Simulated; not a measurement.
Reactions of CH7Al2N (`[CH3][Al]([NH2])[AlH2]`).

Gas-phase electronic energies from the program, PBE0-D4/def2-TZVP geometries. CCSD(T)/CBS adds triple-zeta CCSD(T) − MP2 to the extrapolated MP2 energy (def2 sets, frozen cores). This one scheme is used for every species. Functionals use def2-TZVPP. Each species was taken in one conformer, which may not be the lowest.

```tsv
reaction	CCSD(T)/CBS(def2) (kcal/mol)
`[CH3][Al]([NH2])[AlH2]` + `CBF` → `[CH3][Al]([CH3])[NH2]` + `F[BH][AlH2]`	14.1
`[CH3][Al]([NH2])[AlH2]` + `COC=N` → `N=C[O][AlH2]` + `[CH3][Al]([CH3])[NH2]`	?
`[CH3][Al]([NH2])[AlH2]` + `OC1N[SiH2]1` → `[AlH2][CH]1N[SiH2]1` + `[CH3][Al]([NH2])[OH]`	-54.7
`[CH3][Al]([NH2])[AlH2]` + `CC(C)CS` → `[CH3][Al]([NH2])[SH]` + `CC(C)[CH2][AlH2]`	?
`[CH3][Al]([NH2])[AlH2]` + `COCS` → `CO[CH2][AlH2]` + `[CH3][Al]([NH2])[SH]`	-31.8
`[CH3][Al]([NH2])[AlH2]` + `F[SiH2][SiH3]` → `[NH2][AlH][AlH2]` + `C[SiH2][SiH2]F`	1.0
`[CH3][Al]([NH2])[AlH2]` + `C=O` → `[CH3][Al]([NH2])[CH]=O` + `[AlH3]`	4.4
`[CH3][Al]([NH2])[AlH2]` + `N=C(F)[SiH3]` → `[CH3][Al]([AlH2])[SiH3]` + `N=C(N)F`	20.7
`[CH3][Al]([NH2])[AlH2]` + `F[SiH2][NH][AlH2]` → `[AlH2][NH][AlH2]` + `[CH3][Al]([NH2])[SiH2]F`	-3.2
`[CH3][Al]([NH2])[AlH2]` + `O[SiH]([SiH3])S` → `[CH3][Al]([OH])[AlH2]` + `N[SiH]([SiH3])S`	?
```

(1) Fill in the missing values. (Best estimate.)

Largest T1 diagnostic: 0.015, for `C=O`.

Results:

(1) Computed: `[CH3][Al]([NH2])[AlH2]` + `COC=N` → `N=C[O][AlH2]` + `[CH3][Al]([CH3])[NH2]`: -49.7 kcal/mol; `[CH3][Al]([NH2])[AlH2]` + `CC(C)CS` → `[CH3][Al]([NH2])[SH]` + `CC(C)[CH2][AlH2]`: -36.2 kcal/mol; `[CH3][Al]([NH2])[AlH2]` + `O[SiH]([SiH3])S` → `[CH3][Al]([OH])[AlH2]` + `N[SiH]([SiH3])S`: -0.2 kcal/mol.

Wall-clock times of runs on species here (4 to 16 atoms): PBE0-D4/def2-TZVPP single point (29 runs), 0.35 to 17 s each on 2 to 4 threads, plus one NVIDIA H100 GPU for one of the runs; PBE0-D4/def2-TZVP vibrational analysis (24 runs), 4 s to 8.3 min each on 2 to 4 threads. They ran on various AMD EPYC, Arm Neoverse and Intel Xeon processors (where recorded). Some hosts and some GPUs were shared, so the times are rough. The program was a development build.
